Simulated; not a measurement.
Results of a calculation; reference values are marked as such.
The argon ion Ar9+, configuration [He] 2s2 2p5 (the NIST ground configuration). Code: a radial shooting solver on a logarithmic mesh with Libxc functionals. Model: Dirac Kohn-Sham, LDA (Slater exchange, Perdew-Zunger correlation), spin-unpolarised, spherical densities, finite nucleus; open shells fill j = l - 1/2 first; Fermi nuclear charge, rms radius 3.4274 fm.

Normalised radial functions P(r) = r R(r) (large component), r in bohr:

```
   r/bohr * 2s1/2, o 3s1/2, + 3p1/2 (the largest magnitude, 1.64, reaches the edge; | marks zero, & curves that meet)
 0.006176                             + o *
 0.007726                             + o  *
 0.009666                             +  o  *
  0.01219                             +  o   *
  0.01525                             +   o   *
  0.01908                             +   o     *
  0.02387                             |+   o     *
   0.0301                             |+    o     *
  0.03766                             | +   o      *
  0.04712                             | +   o      *
  0.05895                             |  + o      *
  0.07434                             |   &     *
    0.093                             | o   &
   0.1164                             &      +
   0.1456                      *  o   |        +
   0.1836              *       o      |         +
   0.2297       *           o         |         +
   0.2873   *               o         |        +
   0.3595  *                  o       |    +
   0.4533     *                     o+|
   0.5672            *         +      |     o
   0.7096               +  *          |            o
   0.8877            +           *    |                 o
    1.119            +              * |                o
    1.401                +            *            o
    1.752                      +      *      o
    2.192                          +  *  o
    2.765                            +*o
    3.459                             &
```

2s1/2: eigenvalue -515.71 eV, 1 radial node at r = 0.116 bohr, <r> = 0.401 bohr, 90 % of the charge inside 0.622 bohr. 3s1/2 (empty): eigenvalue -178.55 eV, 2 radial nodes at r = 0.113, 0.486 bohr, <r> = 1.05 bohr, 90 % of the charge inside 1.54 bohr. 3p1/2 (empty): eigenvalue -161.71 eV, 1 radial node at r = 0.444 bohr, <r> = 1.06 bohr, 90 % of the charge inside 1.57 bohr.

Cost: the run behind this took 0.06 s (wall time) on one thread of Intel Xeon Platinum 8259CL. The host was shared with other jobs.
